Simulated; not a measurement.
Reactions of CH₆ClPSi (`P[SiH2]CCl`).

Computed with an electronic-structure code on PBE0-D4/def2-TZVP structures; ΔE is electronic, products minus reactants. CCSD(T)/CBS is the MP2 limit (def2-TZVPP, def2-QZVPP) plus CCSD(T) − MP2 in def2-TZVPP, frozen cores. This one scheme is used for every species. Functionals use def2-TZVPP. Elements past krypton have def2 core potentials. For Ga, Ge, Sb outer-core shells are correlated without core-valence functions, which leaves a few kJ/mol of doubt a bond. Scalar relativity is left out up to krypton. Each species was taken in one conformer, which may not be the lowest. Close contacts that the SMILES don't draw, and that count in the energies: Ga···Cl 2.76 Å in `ClC[SiH2][GaH2]`; Cl···Al 2.60 Å in `[CH3][Al]([OH])[CH2]Cl`.

```json
{"reaction": "`P[SiH2]CCl` + `[PH2][GaH2]` → `ClC[SiH2][GaH2]` + `PP`", "r2SCAN-D4 (kJ/mol)": "46", "CCSD/CBS(def2) (kJ/mol)": "49"}
{"reaction": "`P[SiH2]CCl` + `C[Si](C)(O)Cl` → `C[Si](C)(O)P` + `ClC[SiH2]Cl`", "r2SCAN-D4 (kJ/mol)": "27", "CCSD/CBS(def2) (kJ/mol)": "24"}
{"reaction": "`P[SiH2]CCl` + H–F → `F[SiH2]P` + `CCl`", "r2SCAN-D4 (kJ/mol)": "-138", "CCSD/CBS(def2) (kJ/mol)": "-136"}
{"reaction": "`P[SiH2]CCl` + `BBC` → `BB(C)CCl` + `[SiH3]P`", "r2SCAN-D4 (kJ/mol)": "-17", "CCSD/CBS(def2) (kJ/mol)": "-15"}
{"reaction": "`P[SiH2]CCl` + `C[SiH2][O][GeH3]` → `ClC[SiH2][GeH3]` + `C[SiH2]OP`", "r2SCAN-D4 (kJ/mol)": "55", "CCSD/CBS(def2) (kJ/mol)": "52"}
{"reaction": "`P[SiH2]CCl` + `CO[SiH2]S` → `CO[SiH2]P` + `S[SiH2]CCl`", "r2SCAN-D4 (kJ/mol)": "3", "CCSD/CBS(def2) (kJ/mol)": "3"}
{"reaction": "`P[SiH2]CCl` + `C[SiH](O)[SbH2]` → `ClC[SiH2][SbH2]` + `C[SiH](O)P`", "r2SCAN-D4 (kJ/mol)": "-7", "CCSD/CBS(def2) (kJ/mol)": "-6"}
{"reaction": "`P[SiH2]CCl` + `[GaH3]` → `P[SiH2][GaH2]` + `CCl`", "r2SCAN-D4 (kJ/mol)": "-31", "CCSD/CBS(def2) (kJ/mol)": "-30"}
{"reaction": "`P[SiH2]CCl` + `C[CH2][Al]([CH3])[OH]` → `CC[SiH2]P` + `[CH3][Al]([OH])[CH2]Cl`", "r2SCAN-D4 (kJ/mol)": "-20", "CCSD/CBS(def2) (kJ/mol)": "-15"}
{"reaction": "`P[SiH2]CCl` + `NB1C[SiH2]1` → `PB1C[SiH2]1` + `N[SiH2]CCl`", "r2SCAN-D4 (kJ/mol)": "65", "CCSD/CBS(def2) (kJ/mol)": "65"}
```

(1) Give the CCSD(T)/CBS values in the same order. (Estimate.)

Largest T1 diagnostic: 0.017, for `PB1C[SiH2]1`.

Results:

(1) The program gave: 47, 24, -131, -15, 54, 3, -6, -29, -16, 64 kJ/mol.

Wall times of runs on species here (2 to 14 atoms): PBE0-D4/def2-TZVPP single point (30 runs), 0.15 to 7.5 s each on 2 to 4 threads; CCSD(T)/def2-QZVPP single point (6 runs), 0.75 to 47 s each on 2 threads, plus one NVIDIA H100 GPU for 2 of the runs; PBE0-D4/def2-TZVP relaxation (30 runs), 0.76 s to 2.4 min each on 2 to 4 threads, plus one NVIDIA H100 GPU for one of the runs; PBE0-D4/def2-TZVP vibrational analysis (23 runs), 1.2 s to 4.9 min each on 2 to 4 threads, plus one NVIDIA H100 GPU for one of the runs. They ran on various AMD EPYC, Arm Neoverse and Intel Xeon processors (where recorded). Some hosts and some GPUs were shared with other jobs. The program was a development build.
